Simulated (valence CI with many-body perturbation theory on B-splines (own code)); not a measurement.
The numbers below are computed, except where a source is named.
A CI+MBPT run for Cn78+

Level of theory: configuration interaction combined with many-body perturbation theory (CI+MBPT): six valence electrons over a frozen Dirac-Fock core [Ar] 3d10, a basis of 9 s, 9 p, 8 d, 6 f, 3 g, 1 h functions for each j, with the one-electron correlation potential Σ1 (screened to all orders), the two-electron term Σ2, the three-electron term Σ3, Breit, model QED; selected single and double excitations, second order for the rest, scaled by the run's own slope (own B-spline code, finite nucleus).

Command, and the settings that its task file holds:

```sh
python run_cv.py task.json out
```

```
atom Cn  Z=112  mass_number=285  rms_radius_fm=6.0716
core [Ar] 3d10
valence 4s2 4p4
avg = 1
basis = M
breit = 1
cap = 60000
capref = 1200
cscale = 1
de = 0.0
dress = 0
eps = 2e-08
extrap = 1
h = 0.27
hh = 1
l2 = 3
lcore = 6
maxit = 60
n2 = 5
natural = 1
nlev = 35
nno = [5, 5, 5, 4, 2, 1]
nroot = 26
nsp = [4, 4, 3, 2, 1, 0]
pt2 = 1
qed = 1
rpa = 1
s1 = 1
s2 = 1
s3 = 1
screen = 1
tol = 2e-05
whole = 1
```

Question: Roughly how long does this run take on one core of Intel(R) Xeon(R) Processor @ 2.30GHz, and how much memory?

Answer: 9.9 min on 1 thread of Intel(R) Xeon(R) Processor @ 2.30GHz, with other jobs on the host, peak memory 2 GiB.

Log. The first blocks belong to the next ion, which gives the ionisation energy. Fields: 2J, parity (1 odd), roots, reference size, generating configurations, candidates as configurations/state functions, variational space P, stored matrix elements, Davidson steps; e2 is the range of second-order energies in hartree. The first line gives the box (bohr), its intervals, the orbitals and the steps of their self-consistent field. Window is the range of levels sought, series limit the energy at which the first omitted orbital would enter, core excitation an estimate of the first excitation out of the core, left out the lowest levels not solved, and shifts from estimates the range by which levels moved from their first estimate, all in cm⁻¹.

```
rmax 1.9 intervals 55 orbitals 63 references ['4s2 4p4', '4s2 4p3 4d', '4s 4p5', '4s2 4p3 4f', '4s2 4p2 4d2'] scf 4 t 1.1
2J=3 par=1 roots 2 ref 38 generators 2 cand 6155/25893 P 1629/5989 nnz 5.1e+06 it 5
2J=3 par=1 roots 2 ref 38 generators 9 cand 19752/199755 P 3803/16777 nnz 3.5e+07 it 5
   second order: generators 15 cand 30270/360777 e2 -0.00010 -0.00005
reference levels 532, estimated 106, window 9443995 1/cm; series limit 32469875, core excitation 32341508
2J=4 par=0 roots 8 ref 56 generators 12 cand 41123/705780 P 2354/11998 nnz 8.9e+06 it 5
2J=4 par=0 roots 8 ref 56 generators 29 cand 78646/2290639 P 8160/59999 nnz 1.5e+08 it 7
   second order: generators 53 cand 97275/3042555 e2 -0.00526 -0.00079
2J=0 par=0 roots 4 ref 19 generators 9 cand 33614/158823 P 4904/11997 nnz 6.9e+06 it 5
2J=0 par=0 roots 4 ref 19 generators 20 cand 59914/414942 P 11751/36883 nnz 5.8e+07 it 5
   second order: generators 35 cand 70169/560694 e2 -0.00034 -0.00004
2J=4 par=1 roots 7 ref 62 generators 9 cand 36109/590844 P 2023/11995 nnz 1e+07 it 5
2J=4 par=1 roots 7 ref 62 generators 23 cand 69767/1798914 P 7231/59992 nnz 1.8e+08 it 7
   second order: generators 47 cand 97970/3447477 e2 -0.00304 -0.00159
2J=0 par=1 roots 2 ref 18 generators 3 cand 12921/54527 P 3955/11999 nnz 1.3e+07 it 5
2J=0 par=1 roots 2 ref 18 generators 13 cand 40530/269280 P 6879/23053 nnz 4.2e+07 it 5
   second order: generators 19 cand 52971/444509 e2 -0.00018 -0.00008
2J=2 par=1 roots 5 ref 47 generators 8 cand 30963/338030 P 2440/12000 nnz 9.7e+06 it 5
2J=2 par=1 roots 5 ref 47 generators 19 cand 52947/886908 P 8574/60000 nnz 1.9e+08 it 6
   second order: generators 40 cand 87285/2002605 e2 -0.00107 -0.00053
2J=6 par=1 roots 5 ref 65 generators 8 cand 31703/534719 P 2031/11996 nnz 1e+07 it 5
2J=6 par=1 roots 5 ref 65 generators 21 cand 65621/2038583 P 6758/59992 nnz 1.9e+08 it 6
   second order: generators 38 cand 91262/3795642 e2 -0.00324 -0.00127
2J=8 par=1 roots 4 ref 56 generators 5 cand 24964/391399 P 1972/11992 nnz 1e+07 it 5
2J=8 par=1 roots 4 ref 56 generators 16 cand 56313/1743124 P 6653/59929 nnz 1.9e+08 it 6
   second order: generators 36 cand 87824/3803496 e2 -0.00235 -0.00160
2J=6 par=0 roots 4 ref 45 generators 7 cand 33287/657420 P 1752/11998 nnz 1e+07 it 5
2J=6 par=0 roots 4 ref 45 generators 18 cand 64689/2300832 P 6191/59999 nnz 2e+08 it 7
   second order: generators 35 cand 82522/3017569 e2 -0.00371 -0.00201
2J=8 par=0 roots 5 ref 35 generators 8 cand 35320/660680 P 2168/11997 nnz 9.2e+06 it 5
2J=8 par=0 roots 5 ref 35 generators 18 cand 62080/2173254 P 7109/59993 nnz 1.8e+08 it 7
   second order: generators 39 cand 87493/3156321 e2 -0.00372 -0.00153
2J=2 par=0 roots 4 ref 37 generators 8 cand 34492/445013 P 2292/11999 nnz 9.6e+06 it 5
2J=2 par=0 roots 4 ref 37 generators 18 cand 59304/1143290 P 8123/59992 nnz 2e+08 it 7
   second order: generators 38 cand 86117/1783848 e2 -0.00143 -0.00038
2J=10 par=0 roots 2 ref 15 generators 5 cand 25573/541551 P 1700/11998 nnz 1.4e+07 it 5
2J=10 par=0 roots 2 ref 15 generators 11 cand 43994/1341340 P 5062/51667 nnz 2.3e+08 it 6
   second order: generators 22 cand 64864/2228078 e2 -0.00156 -0.00075
2J=10 par=1 roots 2 ref 39 generators 5 cand 27100/537551 P 1924/11999 nnz 1.2e+07 it 5
2J=10 par=1 roots 2 ref 39 generators 10 cand 46876/1381839 P 5908/57006 nnz 2.8e+08 it 6
   second order: generators 26 cand 76901/3342541 e2 -0.00091 -0.00054
left out: unestimated 12687875, estimated 10222996, shifts from estimates -176 to 115
operators 2.0
```

The Davidson iterations converged.

No measured spectrum was set against this ion. As an estimate, large intervals hold to a few tenths of a per cent, small ones and those within an open d or f shell to about a per cent. Among the levels kept, up to 700 cm⁻¹ of a level comes from second order outside the variational space, and about a tenth of that is noise between levels of different J, which matters for small intervals. The start configuration was taken from a lighter ion of the sequence.

```
Valence energy                            : -1645.126 hartree
Ionisation energy                         : 6498.7 eV
Reference configurations for the orbitals : 4s2 4p4, 4s2 4p3 4d, 4s 4p5, 4s2 4p3 4f, 4s2 4p2 4d2
Radial orbitals                           : 63
Box radius                                : 1.89 bohr
Largest variational space                 : 60000
Lowest levels                             : (4s^2 4p1/2^2 4p3/2^2) J=2 0.00, (4s^2 4p1/2^2 4p3/2^2) J=0 16.00, (4s^2 4p1/2^2 4p3/2 4d3/2) J=2 298.81, (4s^2 4p1/2^2 4p3/2 4d3/2) J=0 304.42, (4s^2 4p1/2^2 4p3/2 4d3/2) J=1 306.18, (4s^2 4p1/2^2 4p3/2 4d3/2) J=3 306.42, (4s^2 4p1/2^2 4p3/2 4d5/2) J=4 469.60, (4s^2 4p1/2^2 4p3/2 4d5/2) J=2 478.82, (4s^2 4p1/2^2 4p3/2 4d5/2) J=3 496.13, (4s^2 4p1/2^2 4p3/2 4d5/2) J=1 503.47, (4s^2 4p1/2^2 4d3/2^2) J=2 603.62, (4s^2 4p1/2^2 4d3/2^2) J=0 620.90, (4s^2 4p1/2^2 4d3/2 4d5/2) J=3 779.97, (4s^2 4p1/2^2 4d3/2 4d5/2) J=4 782.64 eV
```

Levels are named by their leading jj configuration (3d3/2^4 stands for four electrons in 3d with j = 3/2), which in mixed levels can hold well under half, so a name can repeat and another be missing.
